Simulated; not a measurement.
Results of a calculation; reference values are marked as such.
All-electron atom: Pt2+ in [Xe] 4f14 5d8 (the NIST ground configuration). Level of theory: scalar-relativistic Kohn-Sham, PBEsol, spin-unpolarised, spherical densities, finite nucleus; Fermi nuclear charge, rms radius 5.427 fm (a radial shooting solver on a logarithmic mesh with Libxc functionals).

Unscreened Slater integrals over Kohn-Sham orbitals (cm^-1). Empty in this configuration: 6s.

integral    value
F0(5d,5d)  127810
F2(5d,5d)   65990
F4(5d,5d)   43541
F0(5d,5p)  146960
F2(5d,5p)   71827
G1(5d,5p)   85778
G3(5d,5p)   52970
F0(5d,4f)  166310
F2(5d,4f)   37885
F4(5d,4f)   17503
G1(5d,4f)   12364
G3(5d,4f)   11583
G5(5d,4f)  9249.5
F0(5d,5s)  152860
G2(5d,5s)   55340
F0(5d,6s)   92970
G2(5d,6s)   23550
F0(5p,5p)  179590
F2(5p,5p)   96716
F0(5p,4f)  221350
F2(5p,4f)   68816
G2(5p,4f)   26612
G4(5p,4f)   22391
F0(5p,5s)  191650
G1(5p,5s)  127620
F0(5p,6s)   98358
G1(5p,6s)  7744.7
F0(4f,4f)  389540
F2(4f,4f)  192640
F4(4f,4f)  122480
F6(4f,4f)   88596
F0(4f,5s)  248820
G3(4f,5s)   34714
F0(4f,6s)  104460
G3(4f,6s)  3035.7
F0(5s,5s)  207310
F0(5s,6s)   99913
G0(5s,6s)  4281.6
F0(6s,6s)   79687

Derived for the open shells (J is the average intra-shell exchange parameter used in DFT+U). 5d: Racah B = F2/49 - 5 F4/441 = 853.1 cm^-1, C = 35 F4/441 = 3456 cm^-1, C/B = 4.05, F4/F2 = 0.660, J = (F2 + F4)/14 = 7824 cm^-1.

Run time: the calculation behind this needed 0.11 s on one thread (processor not recorded).
